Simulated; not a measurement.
Dynamic dipole polarisability and lines of the protactinium ion Pa13+, [Xe] 4f14 5d10. All-electron calculation, scalar-relativistic Kohn-Sham, LDA (Slater exchange, VWN5 correlation), spin-unpolarised, spherical densities, finite nucleus; Fermi nuclear charge, rms radius of each element as measured or else 0.836 A^(1/3) + 0.57 fm. Program: a radial shooting solver on a logarithmic mesh with Libxc functionals. Time-dependent linear response with the Hartree and adiabatic LDA kernel, continuum included through the Sternheimer equations, no spin-orbit coupling, so fine structure and intercombination lines are absent. Lines are the poles of the dipole polarisability below minus the highest occupied eigenvalue, found on a grid refined at the orbital gaps; the lowest seven at most are given, and weak or close lines can be missed. The first line takes the name of the lowest orbital gap if no other gap lies below it; otherwise a line is named after a gap within 0.6 % of it, if that gap stands alone.

photon energy (eV)  alpha (bohr^3)
0                           0.7183
4.660                       0.7193
32.621                      0.7695
60.582                      0.9383
88.543                       1.541
116.50                       4.789
144.46                      -1.333
172.43                      0.5647
200.39                     -0.4569
228.35                     -0.2384
256.31                     -0.1454

Lines (eV, oscillator strength): 101.97 (12.16 nm, unassigned), f = 1.07; 106.91 (11.60 nm, unassigned), f = 0.110; 123.53 (10.04 nm, unassigned), f = 11.1; 174.65 (7.099 nm, unassigned), f = 0.374; 176.35 (7.031 nm, unassigned), f = 1.11; 182.12 (6.808 nm, unassigned), f = 0.689; 211.62 (5.859 nm, 5d-8p), f = 0.139. Higher lines, where found, are left out when the end of the mesh affects them. Those listed give 94 % of the static polarisability (sum of f/w^2). Orbital energy gaps for comparison: 5d-6p 100.55 eV; 5d-5f 103.15 eV; 5p-6s 174.03 eV; 5d-7p 175.44 eV; 5d-6f 178.57 eV.

Timing: the run behind this took 15 s (wall time) on one thread (processor not recorded).
